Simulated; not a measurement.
Relaxation of Sn(Me)2Cl2 (intended: SMILES [CH3][Sn]([CH3])([Cl])[Cl]; torsions set: C1-Sn2-C3-H9 = -60 deg, H6-C1-Sn2-C3 = 60 deg). Method: PBE0/def2-TZVP with def2 ECPs, restricted.

Input:
```yaml
crystal:
  periodic: [false, false, false]
  atoms:
    - { symbol: C, position_ang: [1.5305, -1.1955, -0.3851] }
    - { symbol: Sn, position_ang: [-0.2837, 0.0596, -0.5626] }
    - { symbol: C, position_ang: [-1.1155, 1.1031, 1.2056] }
    - { symbol: Cl, position_ang: [-1.9863, -1.2608, -1.4529] }
    - { symbol: Cl, position_ang: [0.1454, 1.6679, -2.1954] }
    - { symbol: H, position_ang: [1.335, -1.9903, 0.3211] }
    - { symbol: H, position_ang: [2.3462, -0.5787, -0.0322] }
    - { symbol: H, position_ang: [1.768, -1.6001, -1.3595] }
    - { symbol: H, position_ang: [-1.3768, 0.361, 1.9505] }
    - { symbol: H, position_ang: [-1.9981, 1.658, 0.9095] }
    - { symbol: H, position_ang: [-0.3647, 1.7757, 1.6009] }
basis:
  gaussian: { orbitals: def2-TZVP }
hamiltonian:
  xc: pbe0
magnetization:
  spin_polarized: false
relax:
  f_tol: 0.004
  max_steps: 150
  escape_saddle: false
```

Output:

```
[...]
integrals: 0.19 GiB planned
1621 factors; their error is unknown
mean field: 1.58 GiB planned
mean field evaluation 1: about -33031.4254 eV, gradient 6.9e1 eV
mean field evaluation 2: about -33025.9576 eV, gradient 7.8e1 eV
mean field evaluation 4: about -33042.3650 eV, gradient 3.1e0 eV
mean field evaluation 8: about -33042.3877 eV, gradient 1.2e-1 eV
mean field evaluation 16: about -33042.5209 eV, gradient 4.5e-4 eV
mean field -33042.52087915 eV, -1214.2902452837 hartree, gradient 2.8e-5 eV, S^2 0.000000; 0 other end points of the search recorded, 0 dependent functions left out
the calculation of the forces begins
reference -33042.52091505 eV, -1214.2902466030 hartree; 37, 37 occupied and 185, 185 virtual orbitals, 1621 factors
relax step   1: F+E_penalty+E_count = -33042.52087915 eV  Δ(F+E_penalty+E_count) = +0.000e0 eV  max|allowed force component| = 9.084e-1 eV/Å  Δτ_max = 0.0000 Å  (29 SCF iters, accepted)
these checks for a lower state are left out or cut short: starts, cluster_reference, orbital_swaps, neighbouring_geometries, increment
integrals: 0.19 GiB planned
1621 factors; their error is unknown
mean field: 1.60 GiB planned
mean field -33042.59406023 eV, -1214.2929346388 hartree, gradient 2.3e-5 eV, S^2 0.000000; 0 other end points of the search recorded, 0 dependent functions left out
the calculation of the forces begins
reference -33042.59409599 eV, -1214.2929359531 hartree; 37, 37 occupied and 185, 185 virtual orbitals, 1621 factors
relax step   2: F+E_penalty+E_count = -33042.59406023 eV  Δ(F+E_penalty+E_count) = -7.318e-2 eV  max|allowed force component| = 2.615e-1 eV/Å  Δτ_max = 0.1736 Å  (29 SCF iters, accepted)
these checks for a lower state are left out or cut short: starts, cluster_reference, orbital_swaps, neighbouring_geometries, increment
integrals: 0.19 GiB planned
1621 factors; their error is unknown
mean field: 1.59 GiB planned
mean field evaluation 32: about -33042.6296 eV, gradient 2.0e-5 eV
mean field -33042.62962191 eV, -1214.2942415064 hartree, gradient 2.0e-5 eV, S^2 0.000000; 0 other end points of the search recorded, 0 dependent functions left out
the calculation of the forces begins
reference -33042.62965771 eV, -1214.2942428222 hartree; 37, 37 occupied and 185, 185 virtual orbitals, 1621 factors
relax step   3: F+E_penalty+E_count = -33042.62962191 eV  Δ(F+E_penalty+E_count) = -3.556e-2 eV  max|allowed force component| = 1.082e-1 eV/Å  Δτ_max = 0.0925 Å  (30 SCF iters, accepted)
these checks for a lower state are left out or cut short: starts, cluster_reference, orbital_swaps, neighbouring_geometries, increment
integrals: 0.19 GiB planned
1621 factors; their error is unknown
mean field: 1.59 GiB planned
mean field -33042.63153725 eV, -1214.2943118940 hartree, gradient 2.0e-5 eV, S^2 0.000000; 0 other end points of the search recorded, 0 dependent functions left out
the calculation of the forces begins
reference -33042.63157307 eV, -1214.2943132103 hartree; 37, 37 occupied and 185, 185 virtual orbitals, 1621 factors
relax step   4: F+E_penalty+E_count = -33042.63153725 eV  Δ(F+E_penalty+E_count) = -1.915e-3 eV  max|allowed force component| = 1.564e-2 eV/Å  Δτ_max = 0.0116 Å  (31 SCF iters, accepted)
these checks for a lower state are left out or cut short: starts, cluster_reference, orbital_swaps, neighbouring_geometries, increment
integrals: 0.19 GiB planned
1621 factors; their error is unknown
mean field: 1.59 GiB planned
mean field -33042.63155533 eV, -1214.2943125585 hartree, gradient 2.0e-5 eV, S^2 0.000000; 0 other end points of the search recorded, 0 dependent functions left out
the calculation of the forces begins
reference -33042.63159115 eV, -1214.2943138747 hartree; 37, 37 occupied and 185, 185 virtual orbitals, 1621 factors
relax step   5: F+E_penalty+E_count = -33042.63155533 eV  Δ(F+E_penalty+E_count) = -1.808e-5 eV  max|allowed force component| = 1.920e-3 eV/Å  Δτ_max = 0.0023 Å  (31 SCF iters, accepted)
integrals: 0.19 GiB planned
1621 factors; their error is unknown
mean field: 1.59 GiB planned
mean field evaluation 64: about -33042.6316 eV, gradient 6.0e-2 eV
mean field -33042.63155533 eV, -1214.2943125585 hartree, gradient 2.0e-5 eV, S^2 0.000000; 1 other end points of the search recorded, 0 dependent functions left out
the calculation of the forces begins
reference -33042.63159115 eV, -1214.2943138747 hartree; 37, 37 occupied and 185, 185 virtual orbitals, 1621 factors
Total energy: -33042.63159115 eV, -1214.2943138747 hartree
Atom 0 at     1.472306    -1.150236    -0.369227 Å, force    -0.000484     0.000328    -0.001008 eV/Å
Atom 1 at    -0.265185     0.059057    -0.525689 Å, force     0.001051    -0.000187     0.001920 eV/Å
Atom 2 at    -1.072051     1.060964     1.162770 Å, force    -0.000484     0.000030    -0.001068 eV/Å
Atom 3 at    -1.962281    -1.283742    -1.405683 Å, force     0.000601     0.000823    -0.000426 eV/Å
Atom 4 at     0.170098     1.683277    -2.147452 Å, force    -0.000818    -0.000820     0.000061 eV/Å
Atom 5 at     1.288045    -1.964694     0.331066 Å, force     0.000295    -0.000371    -0.000346 eV/Å
Atom 6 at     2.308819    -0.543660    -0.022782 Å, force     0.000367    -0.000352    -0.000272 eV/Å
Atom 7 at     1.696917    -1.556807    -1.354255 Å, force    -0.000139     0.000032     0.000559 eV/Å
Atom 8 at    -1.350248     0.330272     1.921983 Å, force    -0.000435     0.000303     0.000176 eV/Å
Atom 9 at    -1.954831     1.613415     0.844132 Å, force     0.000517    -0.000143     0.000235 eV/Å
Atom 10 at    -0.331589     1.752053     1.565038 Å, force    -0.000471     0.000357     0.000169 eV/Å
Dipole moment:     0.357730    -0.079795     0.709270 e Å
```

Vibrations at the relaxed geometry, end of the output:

```
Atom 3 at    -1.962281    -1.283742    -1.405683 Å, force     0.000601     0.000785    -0.000424 eV/Å
Atom 4 at     0.170098     1.683277    -2.147452 Å, force    -0.000803    -0.000804     0.000065 eV/Å
Atom 5 at     1.288045    -1.964694     0.331066 Å, force     0.000292    -0.000373    -0.000349 eV/Å
Atom 6 at     2.308819    -0.543660    -0.022782 Å, force     0.000370    -0.000354    -0.000269 eV/Å
Atom 7 at     1.696917    -1.556807    -1.354256 Å, force    -0.000136     0.000039     0.000558 eV/Å
Atom 8 at    -1.350248     0.330272     1.921983 Å, force    -0.000434     0.000303     0.000181 eV/Å
Atom 9 at    -1.954831     1.613415     0.844132 Å, force     0.000511    -0.000153     0.000237 eV/Å
Atom 10 at    -0.331589     1.752053     1.565038 Å, force    -0.000474     0.000357     0.000165 eV/Å
Dipole moment:     0.357730    -0.079794     0.709270 e Å
Vibrations: 70.46 73.91 104.08 114.76 130.65 134.71 135.09 361.40 366.89 527.73 559.20 739.64 754.08 789.55 805.52 1223.31 1229.13 1442.40 1444.59 1445.83 1451.53 3072.78 3073.46 3174.51 3174.89 3181.05 3181.33 cm⁻¹, zero-point energy 2.031015 eV
```

Outcome: the intended bonds are there; minimum. Bonds are judged by distance (1.2 times the sum of covalent radii, 1.32 for bridging hydrogen, 1.5 where pieces are held stiffly; atoms across a flat four-ring of two O, N, S or halogen bridges, and doubly bridged s-block atoms, are not joined).
